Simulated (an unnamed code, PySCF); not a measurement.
Ga(H)2(Cl)(MeCN) (C2H5ClGaN), SMILES CC#N.[Cl][GaH2] (of its parts, which are bonded in the computed structure), neutral, multiplicity 1.

Geometry: PBE-D3(BJ)/def2-SVP. The structure was generated by enumeration; whether it is a known compound was not checked.

Vertical ionisation energy (IE) and electron affinity (EA) in eV. Rows of orbital energies are one-electron estimates. Where ΔSCF, EOM or ADC give a negative EA the extra electron is unbound and the value depends on the basis.

```tsv
level	IE	EA
−ε(HOMO), −ε(LUMO), r2SCAN/def2-TZVP (PySCF)	6.32	1.77
−ε(HOMO), −ε(LUMO), PBE/def2-TZVP (PySCF)	6.00	2.00
ΔSCF, PBE0/def2-SVPD (unnamed code), final states of multiplicity 2 and 2	9.47	-0.76
ΔSCF, PBE/def2-SVPD (unnamed code), final states of multiplicity 2 and 2	9.11	-0.56
```

**Question.** What vertical singlet–triplet gap does ΔSCF give with PBE0/def2-SVPD (unnamed code) and with PBE/def2-SVPD (unnamed code)? (The exact figures need the calculation; the answer reports its results.)

**Answer.** 5.84 and 5.23 eV (triplet above singlet where positive).
